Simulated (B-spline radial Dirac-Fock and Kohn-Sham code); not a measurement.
X-ray lines that fill the 3p3/2 vacancy in Lr³⁺

System: the Lr³⁺ ion in the configuration [Rn] 5f14, inside a Watson sphere of charge -3 and radius 1.8 Å (a model of the Madelung potential; inside it an electron's potential energy is raised by 24.0 eV).

Calculated with a radial finite-basis atomic code, using independent-particle radiative and Coulomb Auger rates from relativistic LDA hole-state orbitals, with Dirac-Fock energies.

```
 line  multipole  energy (eV)  rate (s⁻¹)  share (%)
M3-M4         E1        692.0    3.09e+11     0.0738
M3-M5         E1        990.9    8.86e+12       2.12
M3-N1         E1       3685.3    6.83e+13       16.3
M3-N2         E2       3897.6    2.63e+11     0.0629
M3-N3         E2       4344.3    2.28e+11     0.0546
M3-N4         E1       4675.3    3.03e+13       7.24
M3-N5         E1       4753.2    2.20e+14       52.5
M3-N6         E2       5190.2    7.00e+11      0.167
M3-N7         E2       5211.6    4.18e+12      0.998
M3-O1         E1       5350.6    1.85e+13       4.42
M3-O2         E2       5441.1    6.64e+10     0.0159
M3-O3         E2       5557.4    7.02e+10     0.0168
M3-O4         E1       5690.8    7.44e+12       1.78
M3-O5         E1       5708.1    5.54e+13       13.2
M3-P1         E1       5795.7    3.77e+12      0.901
M3-O6         E2       5858.3    6.74e+10     0.0161
M3-O7         E2       5860.8    4.05e+11     0.0968
```

The listed lines hold 100.0 % of the radiative rate. The radiative width is 0.275 eV in the length form and 0.275 eV in the velocity form; the two differ because the transition energies are not eigenvalue differences of the potential that gave the orbitals.
